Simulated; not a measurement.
Results of a calculation; reference values are marked as such.
Np2+, configuration [Rn] 5f5. Code: a radial shooting solver on a logarithmic mesh with Libxc functionals. Model: scalar-relativistic Kohn-Sham, RPBE, spin-polarised, spherical densities, finite nucleus; open shells are filled with parallel spins first (spin-orbit coupling, left out, can overturn this in heavy ions); Fermi nuclear charge, rms radius 5.7436 fm.

Normalised radial functions P(r) = r R(r), r in bohr:

| r | 6p up |
|---|---|
| 0.001129 | 0.0027 |
| 0.001754 | 0.0054 |
| 0.002745 | 0.0109 |
| 0.004262 | 0.0215 |
| 0.006617 | 0.0409 |
| 0.01027 | 0.0736 |
| 0.01595 | 0.1192 |
| 0.02497 | 0.1595 |
| 0.03877 | 0.1367 |
| 0.0602 | -0.0123 |
| 0.09347 | -0.2053 |
| 0.1463 | -0.1093 |
| 0.2272 | 0.2686 |
| 0.3527 | 0.1161 |
| 0.5477 | -0.4457 |
| 0.8572 | -0.0318 |
| 1.331 | 0.7976 |
| 2.067 | 0.7311 |
| 3.209 | 0.2350 |
| 5.022 | 0.0238 |

6p up: eigenvalue -35.700 eV, 4 radial nodes at r = 0.0586, 0.167, 0.383, 0.870 bohr, <r> = 1.79 bohr, 90 % of the charge inside 2.57 bohr.

The calculation behind this needed 0.43 s of wall time on one thread (processor not recorded).
